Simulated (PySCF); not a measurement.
This PySCF input asks for the NMR shieldings of `C(#C)[SiH2][N]([SiH3])[GaH][CH2][SiH3]`, C3H12GaNSi3; the geometry comes from GFN2-xTB.

```python
import basis_set_exchange as bse
import numpy as np
from pyscf import gto, dft
from pyscf.prop import nmr

atoms = """
C    -1.464481    2.537370    0.599203
C    -1.736384    1.393979    0.887600
Si   -1.924677   -0.474455    0.942809
N    -1.008485   -0.825539   -0.465849
Si   -0.654708   -2.430050   -1.002497
Ga   -0.279144    0.791488   -1.202346
C     1.658413    1.268356   -0.853344
Si    2.403994    0.125195    0.465345
H    -1.325504    3.581801    0.493687
H    -1.340861   -0.957584    2.201813
H    -3.350886   -0.802990    0.831190
H     0.125303   -2.294263   -2.243831
H    -1.912273   -3.152025   -1.233224
H     0.120426   -3.147689    0.021976
H    -1.138798    1.368710   -2.388245
H     2.237198    1.196839   -1.779425
H     1.714665    2.311651   -0.526626
H     2.425143   -1.264542   -0.009964
H     3.793906    0.546022    0.715371
H     1.652005    0.238405    1.723929
"""
names = dict.fromkeys(["C", "Si", "N", "Ga", "H"], "pcSseg-1")
basis = {el: gto.basis.parse(bse.get_basis(n, elements=[el], fmt="nwchem")) for el, n in names.items()}
mol = gto.M(atom=atoms, basis=basis, charge=0, verbose=0)
mf = dft.RKS(mol, xc="PBE0")
mf.grids.level = 2
mf.grids.alignment = dft.numint.BLKSIZE   # the property module wants whole blocks of grid points
mf.conv_tol = 1e-9
mf.kernel()

calc = nmr.RKS(mf)   # GIAO
C = mf.mo_coeff
Co = C[:, mf.mo_occ > 0]
resp = mf.gen_response(singlet=True, hermi=2)
def vind(x):   # induced exchange potential for any number of trial vectors
    d = np.einsum("pi,xij,qj->xpq", C, 2 * x.reshape(-1, C.shape[1], Co.shape[1]), Co, optimize=True)
    return np.einsum("xpq,pi,qj->xij", resp(d - d.transpose(0, 2, 1)), C, Co, optimize=True).ravel()
mo1, _ = nmr.rhf.solve_mo1(calc, with_cphf=vind)
sigma = calc.kernel(mo1)
for i, s in enumerate(sigma):   # ppm
    w = np.linalg.eigvalsh((s + s.T) / 2)
    print("%2d %-2s iso %8.1f  s11 %8.1f  s22 %8.1f  s33 %8.1f" % (i, mol.atom_pure_symbol(i), w.mean(), *w))
```

Question: What does it print?

Answer: 
```
 0 C  iso     80.4  s11     -2.4  s22      3.7  s33    239.8
 1 C  iso     88.6  s11    -14.7  s22      0.4  s33    280.3
 2 Si iso    409.3  s11    347.4  s22    414.3  s33    466.1
 3 N  iso    262.3  s11    247.4  s22    257.2  s33    282.3
 4 Si iso    404.9  s11    357.8  s22    384.2  s33    472.7
 5 Ga iso   1384.5  s11   1232.3  s22   1258.2  s33   1662.9
 6 C  iso    190.0  s11    174.1  s22    194.3  s33    201.6
 7 Si iso    422.8  s11    397.9  s22    406.4  s33    464.0
 8 H  iso     29.3  s11     23.5  s22     25.4  s33     39.0
 9 H  iso     26.4  s11     23.3  s22     23.9  s33     31.9
10 H  iso     26.4  s11     23.0  s22     23.6  s33     32.6
11 H  iso     27.0  s11     23.2  s22     25.6  s33     32.3
12 H  iso     26.8  s11     22.8  s22     24.5  s33     33.1
13 H  iso     26.7  s11     22.8  s22     25.2  s33     32.1
14 H  iso     25.7  s11     19.7  s22     20.2  s33     37.2
15 H  iso     31.6  s11     26.7  s22     28.2  s33     39.9
16 H  iso     31.7  s11     26.9  s22     29.0  s33     39.3
17 H  iso     27.6  s11     23.7  s22     27.2  s33     31.9
18 H  iso     27.4  s11     23.4  s22     24.8  s33     33.9
19 H  iso     27.5  s11     23.9  s22     27.2  s33     31.6
```

These numbers come from an equivalent density-fitted implementation of the same equations, which agrees with the script to about 0.01 ppm for H and up to a few tenths of a ppm for heavy atoms, so last digits may differ.

Relativistic effects, spin–orbit coupling among them, are left out; they matter for Ga and for the light atoms bonded to it.

Size and cost of the density-fitted run: 241 basis functions, 110 s wall time on 1 thread of an Arm Neoverse N1, shared host; peak memory 1.2 GiB.
